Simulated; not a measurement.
Reactions of `CC(F)=CCF`.

Isolated molecules relaxed with PBE0-D4/def2-TZVP; ΔE leaves out vibrations. CCSD(T)/CBS is the MP2 limit (def2-TZVPP, def2-QZVPP) plus CCSD(T) − MP2 in def2-TZVPP, frozen cores. Double bonds are as drawn, so ΔE can hold a change between cis and trans. DFT in def2-TZVPP. For Se outer-core shells are correlated without core-valence functions, which leaves a few kJ/mol of doubt a bond. Scalar relativity is left out up to krypton. One conformer a species, not always the lowest.

```csv
reaction,revPBE-D4 (kJ/mol),RPA@PBE/def2-TZVPP (kJ/mol),r2SCAN-D4 (kJ/mol),ωB97X-V (kJ/mol)
`C/C(F)=C/CF` + `B[SeH]` → `B[Se]CF` + `C=C(C)F`,11,17,16,19
`C/C(F)=C/CF` + `CNCF` → `CN(C)CF` + `F/C=C\CF`,46,41,51,47
`C/C(F)=C/CF` → `C/C(=C/F)CF`,13,12,16,15
`C/C(F)=C/CF` + `NB[SiH2]O` → `CNB[SiH2]O` + `F/C=C\CF`,52,49,58,55
`C/C(F)=C/CF` + `CC=N` → `C/C=N/CF` + `C=C(C)F`,6,9,6,7
```

(1) Give the CCSD(T)/CBS values in the same order. (Best estimate.)

Largest T1 diagnostic: 0.013, for `CNB[SiH2]O`.

Answers

(1) The calculation gave: 16, 47, 14, 54, 9 kJ/mol.

Wall-clock times of runs on species here (5 to 13 atoms): revPBE-D4/def2-TZVPP single point (12 runs), 0.85 to 3.8 s each on 2 to 4 threads; CCSD(T)/def2-QZVPP single point, 3.2 min on 2 threads. They ran on various AMD EPYC, Arm Neoverse and Intel Xeon processors (where recorded). Some hosts were shared, so the times are rough. The program was a development build.
